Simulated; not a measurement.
Reactions of CH₈GaNSi, SMILES `N[CH2][GaH][SiH3]`.

Computed with an electronic-structure code on PBE0-D4/def2-TZVP structures; ΔE is electronic, products minus reactants. CCSD(T)/CBS adds triple-zeta CCSD(T) − MP2 to the extrapolated MP2 energy (def2 sets, frozen cores). This one scheme is used for every species. DFT in def2-TZVPP. def2 core potentials past Kr. For Ga, Ge, In outer-core shells are correlated without core-valence functions, which leaves a few kJ/mol of doubt a bond. Scalar relativity is left out up to krypton. One conformer a species, not always the lowest.

```csv
reaction,ωB97X-V (kJ/mol),CCSD(T)/CBS(def2) (kJ/mol)
`N[CH2][GaH][SiH3]` + `S[S][GeH3]` → `[SiH3][GaH][SH]` + `NC[S][GeH3]`,-134,-133
`N[CH2][GaH][SiH3]` + `C=C(C)S[SiH3]` → `[SiH3][S][GaH][SiH3]` + `C=C(C)CN`,-150,-151
`N[CH2][GaH][SiH3]` + `BO` → `BOCN` + `[SiH3][GaH2]`,21,35
`N[CH2][GaH][SiH3]` + `B[SiH2]C` → `[CH3][GaH][SiH3]` + `B[SiH2]CN`,1,2
`N[CH2][GaH][SiH3]` + CH₃SH → `CSCN` + `[SiH3][GaH2]`,5,12
`N[CH2][GaH][SiH3]` + `[NH2][InH][Cl]` → `[SiH3][GaH][Cl]` + `N[CH2][InH][NH2]`,11,11
```

Largest T1 diagnostic: 0.014, for `N[CH2][InH][NH2]`.

Wall-clock times of runs on species here (5 to 14 atoms): PBE0-D4/def2-TZVPP single point (18 runs), 0.35 to 11 s each; PBE0-D4/def2-TZVP vibrational analysis (14 runs), 7.5 s to 3.7 min each. They ran on 2 to 4 threads of various AMD EPYC, Arm Neoverse and Intel Xeon processors (where recorded). Some hosts were shared with other jobs. The program was a development build.
